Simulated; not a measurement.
The lawrencium ion Lr42+, configuration [Kr] 4d10 4f14 5s1.

Method: scalar-relativistic Kohn-Sham, exchange-only LDA, spin-polarised, spherical densities, point nucleus; open shells are filled with parallel spins first (spin-orbit coupling, left out, can overturn this in heavy ions); computed with a radial shooting solver on a logarithmic mesh with Libxc functionals.

Energy parts (Ry):
part                    energy
total              -73162.5675
kinetic             92070.8585
electron-nucleus  -183503.1523
Hartree             19257.6308
exchange             -987.9045

Orbitals (lengths in bohr, moments of r in powers of bohr):
1s up: occ. 1; eigenvalue (Ry) -11450.87; <r^4> 1.033e-07; <1/r> 154.7
1s down: occ. 1; eigenvalue (Ry) -11450.82; <r^4> 1.033e-07; <1/r> 154.7
2s up: occ. 1; eigenvalue (Ry) -2331.157; <r^4> 0.00001330; <1/r> 36.46
2s down: occ. 1; eigenvalue (Ry) -2331.125; <r^4> 0.00001330; <1/r> 36.46
2p up: occ. 3; eigenvalue (Ry) -1863.968; <r^4> 0.00001401; <1/r> 27.99
2p down: occ. 3; eigenvalue (Ry) -1863.940; <r^4> 0.00001401; <1/r> 27.99
3s up: occ. 1; eigenvalue (Ry) -689.5027; <r^4> 0.0004659; <1/r> 13.24
3s down: occ. 1; eigenvalue (Ry) -689.4731; <r^4> 0.0004659; <1/r> 13.24
3p up: occ. 3; eigenvalue (Ry) -563.0016; <r^4> 0.0006183; <1/r> 10.93
3p down: occ. 3; eigenvalue (Ry) -562.9722; <r^4> 0.0006183; <1/r> 10.93
3d up: occ. 5; eigenvalue (Ry) -473.9162; <r^4> 0.0004839; <1/r> 9.983
3d down: occ. 5; eigenvalue (Ry) -473.8874; <r^4> 0.0004839; <1/r> 9.983
4s up: occ. 1; eigenvalue (Ry) -262.6292; <r^4> 0.008547; <1/r> 5.870
4s down: occ. 1; eigenvalue (Ry) -262.5781; <r^4> 0.008537; <1/r> 5.871
4p up: occ. 3; eigenvalue (Ry) -220.8610; <r^4> 0.01247; <1/r> 4.982
4p down: occ. 3; eigenvalue (Ry) -220.7953; <r^4> 0.01244; <1/r> 4.984
4d up: occ. 5; eigenvalue (Ry) -186.5143; <r^4> 0.01451; <1/r> 4.518
4d down: occ. 5; eigenvalue (Ry) -186.4373; <r^4> 0.01446; <1/r> 4.521
4f up: occ. 7; eigenvalue (Ry) -153.0849; <r^4> 0.01276; <1/r> 4.203
4f down: occ. 7; eigenvalue (Ry) -153.0120; <r^4> 0.01268; <1/r> 4.206
5s up: occ. 1; eigenvalue (Ry) -133.0121; <r^4> 0.09561; <1/r> 3.013
5s down: occ. 0; eigenvalue (Ry) -132.6600; <r^4> 0.09526; <1/r> 3.019

The highest occupied level is 5s up at -1809.7 eV. Summed over all electrons, <r^2> = 3.544 bohr^2, which gives a Langevin (diamagnetic) susceptibility term of -2.81 x 10^-6 cm^3/mol. The density falls to 0.001 e/bohr^3 at r = 1.04 bohr.

The calculation behind this took 0.25 s (wall time) on one thread (processor not recorded).
